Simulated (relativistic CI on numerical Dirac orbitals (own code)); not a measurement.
# Line list: Electric-dipole lines, Am⁵⁺

Calculated at this level of theory: Dirac-Coulomb-Breit CI, KLI orbitals optimised for each configuration, model QED (radiative potential, 1s self-energy scaled to tabulated hydrogen-like ionisation energies), valence Slater integrals scaled by 0.85, P86 correlation energy added to each configuration (own radial code, finite nucleus).

Configurations in the expansion (outside the closed core [Rn]): 5f⁴, 5f²6d², 5f³6d, 5f³7s, 5f³5g, 5f³7p, 5f³7d, 5f³6f, 5f²7s², 5f²7p². Levels of other configurations are missing.

| λ vac (Å) | Lower | Upper | A (s⁻¹) | gf | Branching (%) |
| --- | --- | --- | --- | --- | --- |
| 696.77 | 5f⁴ ⁵I5 [2] | 5f³6d ⁵H°4 [163] | 9.85e+08 | 6.45e-01 | 55.3 |
| 710.53 | 5f⁴ ⁵I5 [2] | 5f³6d ⁵H°4 [147] | 5.99e+08 | 4.08e-01 | 49.7 |
| 712.68 | 5f⁴ ⁵I4 [1] | 5f³6d ⁵H°3 [128] | 1.95e+09 | 1.04e+00 | 83.8 |
| 713.92 | 5f⁴ ⁵I7 [5] | 5f³6d ⁵H°6 [190] | 2.53e+09 | 2.51e+00 | 85.5 |
| 716.24 | 5f⁴ ⁵I6 [3] | 5f³6d ³H°5 [168] | 5.97e+08 | 5.05e-01 | 58.1 |
| 721.14 | 5f⁴ ⁵I6 [3] | 5f³6d ⁵H°5 [161] | 1.75e+09 | 1.50e+00 | 76.5 |
| 721.94 | 5f⁴ ⁵I4 [1] | 5f³6d ⁵H°3 [125] | 1.02e+09 | 5.59e-01 | 80.2 |
| 722.12 | 5f⁴ ⁵I5 [2] | 5f³6d ³H°4 [141] | 6.92e+08 | 4.87e-01 | 58.2 |
| 726.55 | 5f⁴ ⁵I8 [8] | 5f³6d ⁵H°7 [193] | 1.04e+09 | 1.23e+00 | 67.3 |
| 756.48 | 5f⁴ ⁵I6 [3] | 5f³6d ³I°6 [134] | 4.41e+08 | 4.92e-01 | 47.7 |
| 757.51 | 5f⁴ ⁵I7 [5] | 5f³6d ⁵I°7 [145] | 1.05e+09 | 1.36e+00 | 84.4 |
| 760.17 | 5f⁴ ⁵F2 [4] | 5f³6d ³D°1 [143] | 1.85e+09 | 4.81e-01 | 90.3 |
| 762.25 | 5f⁴ ⁵I5 [2] | 5f³6d ⁵I°5 [123] | 1.91e+09 | 1.83e+00 | 90.3 |
| 762.96 | 5f⁴ ⁵I8 [8] | 5f³6d ³M°8 [158] | 4.66e+08 | 6.92e-01 | 74.6 |
| 763.12 | 5f⁴ ⁵I6 [3] | 5f³6d ⁵I°6 [131] | 1.34e+09 | 1.52e+00 | 81.0 |
| 763.66 | 5f⁴ ⁵I8 [8] | 5f³6d ³K°8 [156] | 1.22e+09 | 1.81e+00 | 89.3 |
| 766.33 | 5f⁴ ³L7 [15] | 5f³6d ³L°7 [184] | 1.33e+09 | 1.75e+00 | 61.2 |
| 769.70 | 5f⁴ ⁵I7 [5] | 5f³6d ³K°7 [142] | 5.45e+08 | 7.26e-01 | 66.9 |
| 770.01 | 5f⁴ ⁵I4 [1] | 5f³6d ⁵I°4 [112] | 1.85e+09 | 1.48e+00 | 94.2 |
| 770.16 | 5f⁴ ³K6 [13] | 5f³6d ³K°6 [173] | 7.78e+08 | 9.00e-01 | 59.0 |

Terms are leading LS components. Brackets give the number of a level in order of energy, since labels repeat. The list gives strong lines, with weight on those to low levels, without lines whose two gauges differ by over a factor of 2.5, among the lowest 200 of 2942 levels, so that lines to higher ones, which can be the strongest, are missing. Levels whose partners in the same complex of configurations lie outside the list can be far off, and so can their lines. Rates are taken at the computed energies, electric ones in the length gauge.

At this charge configurations can still be misplaced by up to about 7 % of their energy. Levels and lines within the n = 5 or 6 shells can be off by up to 10 % or somewhat more, and those that change n by about 2 %, since core polarisation is missing.

LS names give the leading component of a level, which can be under half, so a name can repeat, a term be missing and a line seem to break the LS rules.

The run behind this took 3.8 s (wall time) on one thread (processor not recorded).
